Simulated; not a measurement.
Initial-state core-level shifts of the bohrium ion Bh2+ when its valence configuration changes from [Rn] 5f14 6d4 7s1. Calculated with a radial shooting solver on a logarithmic mesh with Libxc functionals: Dirac Kohn-Sham, LDA (Slater exchange, Perdew-Wang correlation), spin-unpolarised, spherical densities, finite nucleus; open shells fill j = l - 1/2 first; Fermi nuclear charge, rms radius 5.97 fm (estimated from 0.836 A^(1/3) + 0.57 fm). Shifts are changes of the shell-averaged eigenvalues in eV (positive: less bound); the change of the density at the nucleus, which sets a Mossbauer isomer shift, is in e/bohr^3, on a base of 2.234e+07.

| valence | 2s | 3d | 4s | 5d | density at nucleus |
|---|---|---|---|---|---|
| 5f12 6d4 7s1 7p2 | -22.140 | -23.456 | -23.133 | -20.703 | +1764 |
| 5f13 6d3 7s1 7p2 | -14.454 | -15.056 | -14.884 | -13.733 | +1175 |
| 5f14 6d3 7s1 7p1 | -3.426 | -3.400 | -3.378 | -3.374 | +281 |
| 5f13 6d4 7p2 | -11.887 | -12.527 | -12.393 | -11.263 | -176 |
| 5f13 6d4 7s1 7p1 | -10.856 | -11.490 | -11.351 | -10.228 | +839 |
| 5f14 6d4 7p1 | -1.073 | -1.078 | -1.083 | -1.078 | -920 |
| 5f13 6d5 7p1 | -8.887 | -9.522 | -9.409 | -8.293 | -396 |
| 5f14 6d3 7s2 | -2.357 | -2.326 | -2.299 | -2.302 | +1218 |
| 5f13 6d4 7s2 | -9.801 | -10.428 | -10.284 | -9.169 | +1821 |

Run times: 10 timed runs behind this took 0.21 to 0.23 s of wall time each (median 0.23 s), on one thread (processor not recorded).
